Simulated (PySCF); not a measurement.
Identify the compound

Molecular formula: C₇H₄ClN. Simulated spectra:

1H NMR (600 MHz, computed): δ 7.97 (d, 1H), 7.75 (m, 1H), 7.75 (m, 1H), 7.56 (m, 1H).

13C{1H} NMR (computed): δ 151.4 (C), 141.5 (CH), 138.3 (CH), 135.9 (CH), 132.0 (CH), 121.3 (C), 118.7 (C).

PySCF 2.14.0 with density-fitted response routines calculation with GIAO PBE0/pcSseg-1 shieldings and structure optimised with GFN2-xTB; no relativistic terms, no solvent, one computed conformer.

References, each an isolated molecule treated in the same way: 1H and 13C against TMS.

What is the structure?

## Answers


- The formula gives 6 degrees of unsaturation (1 ring in the answer).
- 7 carbon signals for 7 carbons: no two carbons are equivalent.
- Carbon types of the structure: 3 × C, 4 × CH, which accounts for all hydrogens.
- δC 151.4: aromatic carbon bearing chlorine.
- δC 141.5, 138.3, 135.9, 132.0: aromatic CH.
- δC 121.3: nitrile carbon; this is the usual window of a C≡N carbon, which has no attached hydrogen.
- δC 118.7: substituted aromatic carbon.
- δH 7.97, 7.75, 7.75, 7.56: hydrogen on an aromatic CH; ring-current deshielding.

Structure: SMILES c1ccc(C#N)c(Cl)c1.

The shifts were computed for this structure.

Carbons that carry Cl, above all several Cl atoms, come out too deshielded, partly because spin–orbit coupling is missing. Shifts are as computed. Against solution values, carbons near 30 ppm lie about +3 ppm off and those near 130 ppm about +5 ppm; carbons on Cl a further +6 ppm. Of 1211 compounds with measured shifts, 218 miss one by over three times the rms of a fit or turn the order of signals round; such compounds aren't used in these exercises. Multiplicities follow the n + 1 count of equivalent neighbours, as no J values were calculated; m marks all less simple cases, F and P coupling included.

Time and hardware: the PBE0/pcSseg-1 NMR shielding run behind this (13 atoms in its input) needed 17 s of wall time on one thread (processor not recorded).
